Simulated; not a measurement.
Task: All-electron atom: Es68+ in [Ar] 3d10 4s1.75 4p1 5s0.25 (fractional occupations, a model configuration). Calculated with a radial shooting solver on a logarithmic mesh with Libxc functionals: Dirac Kohn-Sham, exchange-only B88, spin-unpolarised, spherical densities, finite nucleus; open shells are shared between the two j in proportion to 2j + 1; Fermi nuclear charge, rms radius 5.85 fm (estimated from 0.836 A^(1/3) + 0.57 fm). Some entries of the table are withheld. Estimate them.

| orbital | occ. | eigenvalue (Ry) | <1/r> (bohr^-1) | <r^2> (bohr^2) |
|---|---|---|---|---|
| 1s1/2 | 2 | -10520.83 | 140.6 | 0.0002115 |
| 2s1/2 | 2 | (1) | 36.27 | 0.003062 |
| 2p1/2 | 2 | -2225.023 | 36.31 | 0.002066 |
| 2p3/2 | 4 | -1815.080 | 24.89 | 0.003210 |
| 3s1/2 | 2 | -816.0021 | (2) | 0.01924 |
| 3p1/2 | 2 | (3) | 13.26 | 0.01705 |
| 3p3/2 | 4 | (4) | 10.22 | 0.02248 |
| 3d3/2 | 4 | (5) | 10.09 | 0.01655 |
| 3d5/2 | 6 | (6) | 9.531 | 0.01795 |
| 4s1/2 | 1.75 | (7) | 6.447 | 0.07371 |
| 4p1/2 | 0.333333 | (8) | 6.376 | 0.07093 |
| 4p3/2 | 0.666667 | (9) | 5.298 | 0.08623 |
| 5s1/2 | 0.25 | -240.6601 | 3.780 | 0.2038 |

Result: 
(1) 2s1/2 eigenvalue (Ry): -2285.395
(2) 3s1/2 <1/r> (bohr^-1): 13.33
(3) 3p1/2 eigenvalue (Ry): -788.8902
(4) 3p3/2 eigenvalue (Ry): -688.4131
(5) 3d3/2 eigenvalue (Ry): -647.3575
(6) 3d5/2 eigenvalue (Ry): -627.5015
(7) 4s1/2 eigenvalue (Ry): -404.0289
(8) 4p1/2 eigenvalue (Ry): -391.9685
(9) 4p3/2 eigenvalue (Ry): -356.2855

Timing: the run behind this needed 0.11 s of wall time on one thread of Arm Neoverse N1. The host was shared, so the time is rough.
